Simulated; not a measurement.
Program: an electronic-structure code. Geometries: PBE0-D4/def2-TZVP. ΔE: electronic, gas phase. CBS: MP2 limit from def2 TZ/QZ plus the TZ coupled-cluster correction, frozen cores. DFT in def2-TZVPP. def2 core potentials past Kr. For Se, Sn outer-core shells are correlated without core-valence functions, which leaves a few kJ/mol of doubt a bond. Scalar relativity is left out up to krypton. One conformer a species, not always the lowest.

`FBN[CH2][SnH3]` + `C#C[Se]C` → `C#C[Se]BF` + `CN[CH2][SnH3]`  (redistribution)

```tsv
level	ΔE (kJ/mol)	difference from CCSD(T)/CBS
r2SCAN-D4	104.9	1.5
PBE0-D4	102.9	-0.5
ωB97M-V	106.3	2.9
PBE	101.9	-1.5
PBE0	103.1	-0.3
HF/def2-TZVPP	106.5	3.1
SCS-MP2/def2-TZVPP	105.2	1.8
HF/def2-QZVPP	106.8	3.4
HF/CBS(def2)	106.8	3.4
CCSD/CBS(def2)	104.1	0.7
CCSD(T)/CBS	103.4	0
```

Largest T1 diagnostic among the species: 0.013.

CCSD(T)/CBS has its own doubt, a few kJ/mol and more with outer-core shells, so smaller differences from it don't rank the levels.

Wall times of runs on species here: CCSD(T)/def2-TZVPP single point (4 runs), 1.8 to 12 min each. They ran on 2 to 4 threads of various Arm Neoverse and Intel Xeon processors. Shared hosts; development build.
